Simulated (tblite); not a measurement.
Record of a relaxation.

Compound: C7H5ClOS.
SMILES with atom numbers: `[CH2:1]=[CH:2][c:3]1[cH:4][s:5][c:6]([C:7](=[O:8])[Cl:9])[cH:10]1` (hydrogens: H11, H12 on C1; H13 on C2; H14 on C4; H15 on C10)

Computed with GFN2-xTB (tblite), gas phase: L-BFGS steps from a force-field or distance-geometry start until the largest atomic force falls under 0.01 eV/Å. 11 of its 40 geometries are shown.

Step 0: E = -798.7165 eV, largest atomic force 3.017 eV/Å
```
atom  x, y, z in Å  |  force x, y, z in eV/Å
C1     -2.497   -1.139    0.145   -0.472   0.592  -0.015
C2     -2.018    0.114    0.093   -0.668  -0.987   0.210
C3     -0.621    0.470    0.028    0.159   0.322  -0.125
C4     -0.230    1.799   -0.024    0.443  -0.561   0.081
S5      1.467    1.954   -0.100    0.170   0.773  -0.070
C6      1.703    0.254   -0.098    0.169  -1.084   0.044
C7      3.075   -0.265   -0.163    1.240   2.166  -0.018
O8      4.075    0.455   -0.218   -2.247  -2.010   0.104
Cl9     3.192   -2.026   -0.139    0.005   0.410  -0.021
C10     0.489   -0.412   -0.017    0.156   0.376  -0.054
H11    -1.882   -2.022    0.125    0.009   0.087  -0.010
H12    -3.582   -1.300    0.207    0.699   0.018  -0.040
H13    -2.741    0.926    0.139    0.343  -0.023  -0.077
H14    -0.843    2.679    0.001   -0.018  -0.087  -0.012
H15     0.408   -1.482    0.000    0.014   0.008   0.005
```

Step 4: E = -798.8577 eV, largest atomic force 0.199 eV/Å
```
atom  x, y, z in Å  |  force x, y, z in eV/Å
C1     -2.505   -1.138    0.145   -0.105   0.016   0.013
C2     -2.025    0.097    0.102    0.085   0.113   0.010
C3     -0.622    0.470    0.022    0.087   0.069   0.001
C4     -0.212    1.789   -0.019    0.049  -0.155   0.016
S5      1.479    1.974   -0.104   -0.023   0.006  -0.020
C6      1.698    0.242   -0.095   -0.073   0.115   0.019
C7      3.057   -0.228   -0.159   -0.140  -0.140   0.024
O8      4.052    0.421   -0.218    0.051   0.094  -0.009
Cl9     3.188   -2.008   -0.140   -0.139   0.056   0.003
C10     0.489   -0.408   -0.020   -0.015   0.091  -0.020
H11    -1.885   -2.012    0.124    0.105  -0.104  -0.013
H12    -3.567   -1.304    0.206   -0.009  -0.065   0.001
H13    -2.722    0.927    0.134    0.111   0.036  -0.021
H14    -0.837    2.663    0.000    0.010  -0.060  -0.001
H15     0.408   -1.477    0.001    0.006  -0.073  -0.001
```

Step 8: E = -798.8647 eV, largest atomic force 0.124 eV/Å
```
atom  x, y, z in Å  |  force x, y, z in eV/Å
C1     -2.505   -1.137    0.146    0.026  -0.056  -0.001
C2     -2.019    0.098    0.104   -0.013  -0.006  -0.010
C3     -0.617    0.469    0.023   -0.013  -0.048   0.007
C4     -0.206    1.783   -0.017   -0.034   0.026  -0.008
S5      1.480    1.980   -0.108    0.016  -0.017   0.001
C6      1.694    0.251   -0.092    0.008  -0.026  -0.009
C7      3.046   -0.231   -0.156    0.065   0.105  -0.014
O8      4.042    0.422   -0.218   -0.035  -0.042   0.007
Cl9     3.163   -2.000   -0.139   -0.084  -0.057   0.008
C10     0.490   -0.407   -0.023    0.006  -0.029   0.020
H11    -1.877   -2.014    0.122   -0.020   0.071   0.001
H12    -3.566   -1.314    0.206    0.075   0.001  -0.003
H13    -2.704    0.937    0.130    0.025   0.015   0.001
H14    -0.835    2.651    0.000   -0.050   0.043   0.007
H15     0.410   -1.478    0.000    0.030   0.019  -0.008
```

Step 12: E = -798.8670 eV, largest atomic force 0.064 eV/Å
```
atom  x, y, z in Å  |  force x, y, z in eV/Å
C1     -2.500   -1.138    0.146    0.009   0.018  -0.007
C2     -2.018    0.098    0.103    0.006   0.008   0.004
C3     -0.616    0.466    0.024    0.005   0.031  -0.006
C4     -0.210    1.783   -0.018   -0.005   0.002   0.001
S5      1.478    1.980   -0.109   -0.035   0.028   0.003
C6      1.693    0.253   -0.093    0.002   0.019  -0.004
C7      3.044   -0.226   -0.157   -0.020  -0.048   0.001
O8      4.042    0.420   -0.218    0.044  -0.047  -0.001
Cl9     3.138   -2.004   -0.137   -0.008   0.023   0.001
C10     0.492   -0.408   -0.021   -0.002   0.015  -0.002
H11    -1.872   -2.010    0.121    0.046  -0.015   0.002
H12    -3.559   -1.319    0.205   -0.017  -0.002   0.000
H13    -2.693    0.943    0.129   -0.029  -0.015   0.002
H14    -0.841    2.651    0.001   -0.008  -0.013   0.002
H15     0.417   -1.479   -0.001    0.012  -0.005   0.003
```

Step 16: E = -798.8688 eV, largest atomic force 0.060 eV/Å
```
atom  x, y, z in Å  |  force x, y, z in eV/Å
C1     -2.493   -1.138    0.144    0.001  -0.035   0.013
C2     -2.016    0.099    0.104   -0.021  -0.011  -0.005
C3     -0.616    0.468    0.024   -0.004  -0.014   0.010
C4     -0.215    1.786   -0.018    0.009   0.005   0.005
S5      1.470    1.988   -0.109    0.046   0.019  -0.007
C6      1.693    0.261   -0.095    0.031   0.019   0.008
C7      3.041   -0.229   -0.157    0.013  -0.004   0.007
O8      4.052    0.399   -0.217   -0.052  -0.008  -0.001
Cl9     3.114   -2.005   -0.135   -0.009  -0.049   0.000
C10     0.493   -0.405   -0.019    0.025   0.020  -0.027
H11    -1.856   -2.005    0.122   -0.011   0.014  -0.003
H12    -3.552   -1.323    0.205    0.022  -0.016  -0.006
H13    -2.695    0.942    0.129   -0.028  -0.006   0.002
H14    -0.852    2.650    0.003   -0.010   0.008  -0.002
H15     0.426   -1.478   -0.002   -0.012   0.058   0.007
```

Step 20: E = -798.8700 eV, largest atomic force 0.043 eV/Å
```
atom  x, y, z in Å  |  force x, y, z in eV/Å
C1     -2.488   -1.141    0.145    0.008   0.012  -0.001
C2     -2.017    0.099    0.103    0.018   0.003   0.004
C3     -0.616    0.471    0.024    0.000   0.042  -0.011
C4     -0.217    1.789   -0.017    0.011   0.016   0.000
S5      1.470    1.996   -0.109   -0.009  -0.009   0.002
C6      1.696    0.269   -0.095   -0.013  -0.011  -0.002
C7      3.039   -0.234   -0.157   -0.012  -0.004  -0.002
O8      4.055    0.384   -0.217    0.017   0.006   0.000
Cl9     3.097   -2.015   -0.134   -0.009   0.003   0.001
C10     0.496   -0.396   -0.022   -0.031   0.002   0.016
H11    -1.845   -2.003    0.121    0.003  -0.024   0.000
H12    -3.545   -1.331    0.204   -0.001  -0.027   0.000
H13    -2.701    0.938    0.130    0.005  -0.018  -0.001
H14    -0.859    2.649    0.004    0.021   0.014  -0.001
H15     0.431   -1.468   -0.001   -0.008  -0.003  -0.004
```

Step 23: E = -798.8705 eV, largest atomic force 0.044 eV/Å
```
atom  x, y, z in Å  |  force x, y, z in eV/Å
C1     -2.485   -1.142    0.145    0.012  -0.024  -0.005
C2     -2.016    0.099    0.104   -0.014  -0.005  -0.002
C3     -0.617    0.477    0.023    0.000  -0.017   0.008
C4     -0.216    1.794   -0.017   -0.009   0.007  -0.005
S5      1.471    1.998   -0.110    0.013   0.005   0.001
C6      1.695    0.270   -0.095    0.004  -0.001   0.000
C7      3.038   -0.235   -0.157    0.001  -0.010  -0.002
O8      4.056    0.379   -0.218   -0.024  -0.015   0.002
Cl9     3.089   -2.018   -0.134   -0.006   0.033   0.000
C10     0.494   -0.392   -0.022    0.016  -0.011   0.001
H11    -1.842   -2.004    0.121    0.008  -0.004   0.001
H12    -3.542   -1.338    0.203    0.018   0.001   0.002
H13    -2.703    0.934    0.130   -0.011   0.012   0.001
H14    -0.858    2.652    0.004    0.016   0.041  -0.001
H15     0.430   -1.464   -0.001   -0.025  -0.011  -0.001
```

Step 27: E = -798.8711 eV, largest atomic force 0.031 eV/Å
```
atom  x, y, z in Å  |  force x, y, z in eV/Å
C1     -2.476   -1.147    0.144    0.005   0.007  -0.002
C2     -2.016    0.098    0.104    0.001   0.001  -0.002
C3     -0.618    0.484    0.024   -0.007  -0.003   0.006
C4     -0.215    1.801   -0.018   -0.002  -0.016   0.002
S5      1.474    2.001   -0.110   -0.019  -0.005   0.000
C6      1.694    0.273   -0.095   -0.010   0.001   0.004
C7      3.033   -0.240   -0.157   -0.004   0.013   0.003
O8      4.055    0.368   -0.218    0.007   0.012  -0.002
Cl9     3.074   -2.020   -0.133    0.002  -0.022   0.000
C10     0.492   -0.387   -0.021   -0.011   0.004  -0.009
H11    -1.832   -2.009    0.121    0.028   0.013  -0.002
H12    -3.531   -1.349    0.203    0.001   0.010   0.001
H13    -2.709    0.929    0.130    0.000  -0.008   0.000
H14    -0.852    2.666    0.004    0.023  -0.011  -0.003
H15     0.424   -1.459   -0.001   -0.015   0.005   0.003
```

Step 31: E = -798.8714 eV, largest atomic force 0.017 eV/Å
```
atom  x, y, z in Å  |  force x, y, z in eV/Å
C1     -2.473   -1.149    0.144    0.001   0.001   0.002
C2     -2.016    0.097    0.104   -0.003   0.004   0.002
C3     -0.619    0.485    0.025    0.001   0.001  -0.007
C4     -0.216    1.802   -0.017    0.003   0.006   0.003
S5      1.472    2.001   -0.110    0.012  -0.005   0.000
C6      1.692    0.273   -0.094    0.001  -0.008  -0.001
C7      3.032   -0.240   -0.156    0.000  -0.008   0.000
O8      4.054    0.366   -0.218   -0.009   0.002   0.000
Cl9     3.070   -2.022   -0.133    0.003   0.007   0.000
C10     0.490   -0.386   -0.021    0.001  -0.005   0.004
H11    -1.824   -2.007    0.121    0.009   0.014  -0.001
H12    -3.527   -1.352    0.203    0.003  -0.007  -0.001
H13    -2.711    0.926    0.130   -0.006   0.003   0.000
H14    -0.847    2.669    0.003   -0.014  -0.001   0.000
H15     0.419   -1.457   -0.001   -0.002  -0.005   0.000
```

Step 35: E = -798.8715 eV, largest atomic force 0.013 eV/Å
```
atom  x, y, z in Å  |  force x, y, z in eV/Å
C1     -2.469   -1.148    0.144    0.004   0.005  -0.002
C2     -2.017    0.099    0.104   -0.004   0.007  -0.006
C3     -0.620    0.487    0.024   -0.001  -0.002   0.012
C4     -0.215    1.804   -0.017   -0.002  -0.003  -0.008
S5      1.474    2.000   -0.109   -0.002   0.000   0.002
C6      1.691    0.271   -0.094   -0.004   0.004   0.002
C7      3.030   -0.242   -0.156   -0.004   0.004  -0.001
O8      4.052    0.365   -0.218   -0.001  -0.005   0.000
Cl9     3.067   -2.023   -0.132    0.009  -0.007   0.000
C10     0.488   -0.386   -0.021   -0.002  -0.001  -0.004
H11    -1.815   -2.002    0.120   -0.004  -0.003   0.001
H12    -3.524   -1.356    0.202    0.010  -0.009   0.001
H13    -2.714    0.925    0.130   -0.001   0.012   0.001
H14    -0.847    2.671    0.003    0.000  -0.001   0.002
H15     0.415   -1.457   -0.001    0.001  -0.001   0.000
```

Step 39: E = -798.8716 eV, largest atomic force 0.005 eV/Å
```
atom  x, y, z in Å  |  force x, y, z in eV/Å
C1     -2.468   -1.147    0.144   -0.002  -0.001  -0.001
C2     -2.018    0.100    0.103   -0.001  -0.001   0.003
C3     -0.621    0.488    0.024   -0.002   0.001  -0.005
C4     -0.215    1.804   -0.017   -0.002   0.000   0.002
S5      1.474    1.999   -0.109   -0.003   0.001   0.000
C6      1.690    0.271   -0.094    0.001  -0.001   0.000
C7      3.029   -0.242   -0.156    0.001  -0.004   0.001
O8      4.051    0.365   -0.218    0.000   0.000   0.000
Cl9     3.068   -2.024   -0.132    0.002   0.000   0.000
C10     0.487   -0.386   -0.021   -0.001   0.002   0.002
H11    -1.813   -2.001    0.120    0.001   0.001   0.000
H12    -3.521   -1.359    0.203   -0.002  -0.002   0.000
H13    -2.715    0.927    0.130    0.003   0.002  -0.001
H14    -0.847    2.671    0.003    0.002   0.001   0.000
H15     0.413   -1.457   -0.001    0.001   0.002  -0.001
```

Question: Summarise the path.

Answer: The energy falls by 3.58 kcal/mol from step 0 to step 39; nine tenths of that is first reached at step 4. It never rises by more than 0.2 meV. The largest force goes from 3.017 to 0.005 eV/Å. Among the bonds C7=O8 changes most, from 1.234 to 1.190 Å; the atoms move by 0.055 Å rms after alignment.

Question: Follow the three bonds and two angles with the largest change from start to end.

Answer: 
| step | E above end (kcal/mol) | largest force (eV/Å) | C7=O8 (Å) | C6–C7 (Å) | S5–C6 (Å) | C6–C7–O8 (°) | C3–C2–H13 (°) |
| --- | --- | --- | --- | --- | --- | --- | --- |
| 0 | 3.58 | 3.017 | 1.234 | 1.468 | 1.716 | 123.6 | 117.5 |
| 2 | 0.69 | 0.522 | 1.196 | 1.444 | 1.750 | 126.8 | 115.8 |
| 3 | 0.51 | 0.253 | 1.193 | 1.442 | 1.749 | 127.1 | 115.8 |
| 5 | 0.26 | 0.156 | 1.190 | 1.438 | 1.743 | 127.9 | 115.0 |
| 7 | 0.19 | 0.135 | 1.193 | 1.438 | 1.741 | 127.5 | 114.7 |
| 8 | 0.16 | 0.124 | 1.193 | 1.436 | 1.742 | 127.2 | 114.5 |
| 10 | 0.12 | 0.086 | 1.191 | 1.434 | 1.743 | 127.2 | 114.1 |
| 12 | 0.10 | 0.064 | 1.191 | 1.434 | 1.741 | 127.6 | 114.0 |
| 14 | 0.09 | 0.062 | 1.191 | 1.435 | 1.740 | 128.1 | 114.0 |
| 15 | 0.08 | 0.061 | 1.191 | 1.435 | 1.741 | 128.3 | 114.1 |
| 17 | 0.06 | 0.067 | 1.191 | 1.436 | 1.742 | 128.3 | 114.2 |
| 19 | 0.04 | 0.040 | 1.191 | 1.435 | 1.742 | 128.2 | 114.3 |
| 20 | 0.04 | 0.043 | 1.190 | 1.435 | 1.742 | 128.2 | 114.4 |
| 22 | 0.03 | 0.039 | 1.191 | 1.436 | 1.742 | 128.3 | 114.4 |
| 24 | 0.02 | 0.042 | 1.191 | 1.436 | 1.743 | 128.4 | 114.4 |
| 25 | 0.02 | 0.042 | 1.191 | 1.436 | 1.743 | 128.4 | 114.4 |
| 27 | 0.01 | 0.031 | 1.190 | 1.435 | 1.742 | 128.4 | 114.4 |
| 29 | 0.01 | 0.025 | 1.190 | 1.435 | 1.742 | 128.4 | 114.5 |
| 31 | 0.00 | 0.017 | 1.190 | 1.435 | 1.742 | 128.5 | 114.5 |
| 32 | 0.00 | 0.020 | 1.190 | 1.435 | 1.742 | 128.5 | 114.5 |
| 34 | 0.00 | 0.016 | 1.191 | 1.435 | 1.742 | 128.4 | 114.6 |
| 36 | 0.00 | 0.011 | 1.190 | 1.435 | 1.742 | 128.4 | 114.7 |
| 37 | 0.00 | 0.014 | 1.190 | 1.435 | 1.742 | 128.4 | 114.7 |
| 39 | 0.00 | 0.005 | 1.190 | 1.435 | 1.742 | 128.4 | 114.7 |

The cost below is that of the whole relaxation. On one thread, Arm Neoverse V1 (aarch64), no GPU, shared host, this took 0.34 s of wall time.
